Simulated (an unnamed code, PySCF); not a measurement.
B(Cl)(Me)(SiH3) (CH₆BClSi), SMILES ClB([SiH3])C.

The structure is a stationary point at B3LYP-D3(BJ)/def2-SVP. This is a generated structure with no PubChem entry under its InChIKey; it may be hypothetical.

Vertical ionisation energy (IE) and electron affinity (EA) in eV. Rows of orbital energies are one-electron estimates. Where ΔSCF, EOM or ADC give a negative EA the extra electron is unbound and the value depends on the basis.

| level | IE | EA |
|---|---|---|
| −ε(HOMO), −ε(LUMO), CAM-B3LYP/def2-TZVP (PySCF) | 9.21 | 0.64 |
| −ε(HOMO), −ε(LUMO), PBE/def2-TZVP (PySCF) | (withheld) | (withheld) |
| ΔSCF, CAM-B3LYP/def2-SVPD (unnamed code), final states of multiplicity 2 and 2 | 10.11 | 0.07 |
| ΔSCF, PBE/def2-SVPD (unnamed code), final states of multiplicity 2 and 2 | 9.61 | 0.16 |

### Question
Some entries are withheld; supply them. (Estimate from the structure and the level; the computed values follow.)

### Answer

- −ε(HOMO), −ε(LUMO), PBE/def2-TZVP (PySCF), IE: 6.62
- −ε(HOMO), −ε(LUMO), PBE/def2-TZVP (PySCF), EA: 2.75

### Question
What vertical singlet–triplet gap does ΔSCF give with CAM-B3LYP/def2-SVPD (unnamed code) and with PBE/def2-SVPD (unnamed code)? (The exact figures need the calculation; the answer reports its results.)

### Answer
3.98 and 3.55 eV (triplet above singlet where positive).
